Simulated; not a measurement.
PBE exchange is replaced step by step with exact exchange (0 % is PBE, 25 % PBE0; no dispersion term), basis def2-SVP. System: C₂H₂₈Sn₁₃, a nanocrystal cut from the lattice of tin (2 of the caps CH3). Total charge 0; singlet. Geometry: PBE-D4/def2-SVP.

Geometry of the singlet:

Cartesian coordinates in Å:
```
Sn 2.5020 -5.0263 -1.3715
Sn -1.3372 1.5117 4.1601
Sn 0.4200 -1.7930 1.3721
Sn -0.9660 0.5752 -2.3924
Sn 1.1370 -2.5921 -5.1629
Sn -2.7861 3.9329 0.4298
Sn 2.8039 -2.7007 0.1824
Sn 0.6461 -4.7811 -3.4688
Sn 0.9583 0.5395 2.8540
Sn -3.4833 2.0934 2.4399
Sn 1.3442 -0.1150 -3.8445
Sn -0.6289 3.0884 -1.1705
Sn -1.6139 -1.4401 -0.5391
C -2.2952 5.8474 1.3669
C 2.5604 0.1260 4.2847
H 4.0409 -5.4798 -2.0393
H 2.0054 -6.3251 -0.3303
H -0.9315 2.9557 5.0427
H -1.8439 0.3441 5.3440
H -0.1034 -3.0382 2.4743
H -2.2832 0.6975 -3.5261
H 2.5993 -2.8967 -6.0511
H -0.1453 -2.4893 -6.3303
H -3.1625 6.1971 1.9592
H -1.4206 5.7211 2.0327
H -2.0580 6.5927 0.5838
H -4.1606 4.1762 -0.6120
H 3.9750 -3.0048 1.4333
H 3.4579 -1.4353 -0.8092
H 0.6794 -6.2379 -4.4170
H -0.9490 -4.6415 -2.8031
H 3.4481 -0.2458 3.7376
H 2.8208 1.0569 4.8238
H 2.2251 -0.6400 5.0086
H 1.5269 1.7534 1.7445
H -4.0680 0.6166 1.7437
H -4.7849 2.7591 3.3832
H 2.6969 -0.1578 -2.7585
H 1.6778 1.1231 -5.0184
H 0.8201 3.0339 -0.2155
H -0.3495 4.2648 -2.4224
H -1.8780 -2.9336 -1.3867
H -3.0967 -1.0327 0.2682
```

In the def2 sets Sn takes a core potential; there is no spin–orbit coupling. Single mean-field runs in def2-SVP are fitted with def2-universal-jkfit.

```csv
exact exchange (%),HOMO (eV),LUMO (eV),gap (eV)
0,-5.84,-2.48,3.36
5,-6.01,-2.34,3.67
10,-6.18,-2.20,3.98
15,-6.35,-2.06,4.29
25,-6.69,-1.77,4.92
35,-7.04,-1.48,5.56
50,-7.58,-1.05,6.54
```

Run times: 7 timed runs behind this (inputs of 43 atoms) took 3.6 to 6.5 s of wall time each (median 3.8 s), on one NVIDIA H100 GPU, with 2 threads of AMD EPYC 7R13. Of these: PBE-D4/def2-SVP single point, 4.1 s. Launch command: `dft run in.yaml --threads 2 --pin off --events-out ev --progress --plain --max-ram 22528MiB --backend cuda --devices 0, --max-vram 18GiB`. The hosts and some GPUs were shared, so the times are rough. The program was a development build.
